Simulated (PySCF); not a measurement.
These compounds are isomers of formula C10H9FO.

A. SMILES O=C(F)[C@@H]1C[C@@H]1c1ccccc1
B. SMILES C1(C)=C(C=C)C(C(=O)F)=CC=C1
C. SMILES C1(C(=C)/C=C/C=C\F)=CC=CO1
D. SMILES c1ccc(/C(=C/C)C(=O)F)cc1

Spectrum 1. 13C{1H} NMR (computed): δ 166.7 (C), 152.1 (C), 143.2 (CH), 143.1 (C), 140.5 (CH), 137.0 (CH), 132.5 (CH), 130.7 (CH2), 128.7 (C), 23.2 (CH3).

Spectrum 2. 13C{1H} NMR (computed): δ 159.9 (CH), 158.2 (C), 146.9 (CH), 144.2 (C), 138.6 (CH), 130.7 (CH), 122.5 (CH2), 119.5 (CH), 118.3 (CH), 117.4 (CH).

Spectrum 3. 13C{1H} NMR (computed): δ 170.1 (C), 137.1 (C), 135.2 (CH), 133.4 (CH), 133.3 (CH), 34.0 (CH), 23.3 (CH), 17.3 (CH2).

Spectrum 4. 13C{1H} NMR (computed): δ 165.8 (C), 164.6 (CH), 144.2 (C), 138.4 (C), 134.8 (CH), 133.8 (CH), 133.6 (CH), 21.0 (CH3).

All values are calculated (PySCF): PBE0/pcSseg-1 with gauge-including orbitals, GFN2-xTB structure. Averaged over atoms made equivalent by symmetry, fast rotation or ring inversion, no solvent, non-relativistic Hamiltonian, single conformer.

Scale: 13C (σref 186.93) against TMS (reference shieldings calculated alike). Splittings of carbon signals by F and P are missing where no couplings were computed. Shifts are as computed. Against solution values, carbons near 30 ppm lie about +3 ppm off and those near 130 ppm about +5 ppm. Of 1211 compounds with measured shifts, 218 miss one by over three times the rms of a fit or turn the order of signals round; such compounds aren't used in these exercises.

Match each spectrum to its structure.

Results:

1–B, 2–C, 3–A, 4–D.

- Spectrum 1 (B): 10 13C signals; δC 143.2 is an alkene CH; δC 137.0 is an aromatic CH.
- Spectrum 2 (C): 10 13C signals; δC 159.9 is an alkene CH; δC 144.2 is a fully substituted alkene carbon.
- Spectrum 3 (A): 8 13C signals; δC 135.2 is an aromatic CH; δC 133.4 is an aromatic CH.
- Spectrum 4 (D): 8 13C signals; δC 164.6 is a β carbon of a C=C–C=O unit; δC 138.4 is an α carbon of a C=C–C=O unit.

Cost: 4 timed runs behind this (PBE0/pcSseg-1 NMR shielding; inputs of 21 atoms) took 55 to 74 s of wall time each, on one thread of Arm Neoverse V1 or Arm Neoverse V2 (where recorded). Some hosts were shared, so the times are rough.
